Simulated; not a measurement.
## Ce(MeCOO)3 in a box, plane waves

DFT PBE+U, scalar-relativistic, plane waves, PAW, molecule in a box. The geometry was relaxed with Gaussian bases (PBE; Ce lcecp-1-SVP with ECP47, O def2-SVP, C def2-SVP, H def2-SVP).

```yaml
crystal:
  lattice:
    - [16.85, 0.0, 0.0]
    - [0.0, 18.02, 0.0]
    - [0.0, 0.0, 11.23]
  atoms:
    - { symbol: Ce, position: [0.45205282, 0.4999939, 0.50120392], spin: 1.0 }
    - { symbol: O, position: [0.58184688, 0.49999556, 0.5989439] }
    - { symbol: O, position: [0.58155905, 0.49999556, 0.40071238] }
    - { symbol: C, position: [0.61966944, 0.49999612, 0.49956723] }
    - { symbol: C, position: [0.70917685, 0.49999667, 0.50031434] }
    - { symbol: H, position: [0.73316795, 0.49999723, 0.40884595] }
    - { symbol: H, position: [0.73064451, 0.5493313, 0.54964737] }
    - { symbol: H, position: [0.73064629, 0.4506626, 0.54964737] }
    - { symbol: O, position: [0.3871543, 0.60510044, 0.5989439] }
    - { symbol: O, position: [0.38729792, 0.60486737, 0.40071238] }
    - { symbol: C, position: [0.36824273, 0.63572863, 0.49956723] }
    - { symbol: C, position: [0.32348783, 0.70821088, 0.50031434] }
    - { symbol: H, position: [0.31149199, 0.72763873, 0.40884595] }
    - { symbol: H, position: [0.26706231, 0.70092841, 0.54964826] }
    - { symbol: H, position: [0.35844451, 0.7502636, 0.54964737] }
    - { symbol: O, position: [0.38715668, 0.39488624, 0.5989439] }
    - { symbol: O, position: [0.38730089, 0.39511931, 0.40071238] }
    - { symbol: C, position: [0.3682457, 0.36425749, 0.49956812] }
    - { symbol: C, position: [0.32349318, 0.29177469, 0.50031434] }
    - { symbol: H, position: [0.31149733, 0.27234628, 0.40884595] }
    - { symbol: H, position: [0.35845104, 0.24972253, 0.54964826] }
    - { symbol: H, position: [0.26706706, 0.29905605, 0.54964826] }
basis:
  ecutwfc: 420
  ecutrho_ratio: 4
kpoints:
  mp_grid: { grid: [1, 1, 1] }
hamiltonian:
  xc: pbe
  hubbard: { sites: [{ species: Ce, l: f, u_eff: 5.0 }] }
scf:
  occupations: { method: gaussian, width: 0.01 }
output:
  forces: true
  eigenvalues: true
  populations: true
  hubbard: { sites: [{ species: Ce, l: f }] }
magnetization:
  spin_polarized: true
```

Command:
```sh
dft run input.yaml --threads 4 --pin off --max-ram 8192MiB --backend cpu --events-out ev --progress --plain --runs-dir out
```
It took 95 s on 4 threads of Arm Neoverse V2, on a shared host, peak memory 2.8 GiB.

Task: How does the SCF go?

Result: 
```
SCF iter   1: F=—  HF=-11644.194692 eV  |F-HF|=—  |Δ(HF+E_count)|=         —  Δρ=1.80e-2 (↑1.80e-2 ↓1.80e-2)
Mixer restart at iter 1: flushing history
preconditioner: auto → Resta (q_TF=auto, 1.463 Å⁻¹)  ε∞=1.1  [insulator: Δε(μ)=0.054 eV  Ē_g=2.194 eV  σ=0.010 eV  W_gap=1.00  n_s
spin=Collinear: Resta preconditioning applied to the charge; magnetization (m = ρ↑ − ρ↓) channel mixes plain (no charge-response k
SCF iter   2: F=—  HF=-11632.717427 eV  |F-HF|=—  |Δ(HF+E_count)|=    1.15e1  Δρ=8.79e-3 (↑8.79e-3 ↓8.14e-3)
...
SCF iter  26: F=—  HF=-11632.613179 eV  |F-HF|=—  |Δ(HF+E_count)|=   9.71e-6  Δρ=9.56e-7 (↑9.56e-7 ↓4.82e-7)
SCF iter  27: F=—  HF=-11632.613197 eV  |F-HF|=—  |Δ(HF+E_count)|=   1.76e-5  Δρ=1.08e-6 (↑1.08e-6 ↓7.27e-7)
iter 28 did not close the SCF: its close was put off for a magnetic moment that had not settled (scf_convergence_deferred on its s
SCF iter  28: F=-11632.613198 eV  HF=-11632.613198 eV  |F-HF|=8.70e-8  |Δ(HF+E_count)|=   5.21e-7  Δρ=6.16e-7 (↑6.16e-7 ↓3.13e-7)
SCF iter  29: F=-11632.613198 eV  HF=-11632.613198 eV  |F-HF|=5.04e-9  |Δ(HF+E_count)|=   1.62e-7  Δρ=3.19e-7 (↑3.19e-7 ↓2.92e-7)
```

Task: Which levels lie next to the highest filled one (eV, counted from it)?

Result: Filled: -0.57, -0.56, -0.54, -0.42, -0.42, -0.41, -0.40, -0.13, 0.00, 0.00. Empty: 5.00, 5.01, 5.04, 5.06, 5.08, 5.11, 5.13, 5.18.

Task: How is the f shell of Ce1 filled?

Result: Natural occupations, full = 1; up: 0.00, 0.00, 0.01, 0.02, 0.02, 0.02, 1.00; down: 0.00, 0.00, 0.00, 0.01, 0.01, 0.02, 0.02; in all 1.13 e.

Task: What forces are left at this geometry, relaxed with Gaussian bases (eV/Å)?

Result: 
```
Ce   0.07  0.00  0.00
O    0.03  0.00 -0.14
O    0.02  0.00  0.12
C   -0.15  0.00  0.01
C    0.21  0.00  0.03
H   -0.12  0.00  0.31
H   -0.10 -0.25 -0.17
H   -0.10  0.25 -0.17
O   -0.03  0.03 -0.15
O   -0.03  0.03  0.14
C    0.07 -0.13  0.01
C   -0.10  0.19  0.03
H    0.06 -0.10  0.31
H    0.27  0.04 -0.17
H   -0.17 -0.21 -0.17
O   -0.03 -0.03 -0.15
O   -0.03 -0.03  0.14
C    0.07  0.13  0.01
C   -0.10 -0.19  0.03
H    0.06  0.10  0.31
H   -0.17  0.21 -0.17
H    0.27 -0.04 -0.17
```

The open shells may stand above their lowest state.

The Gaussian-basis geometry is a saddle point of its own level.

An lcecp potential fixes the number of 4f electrons, so in runs with it no electron can move into or out of that shell.
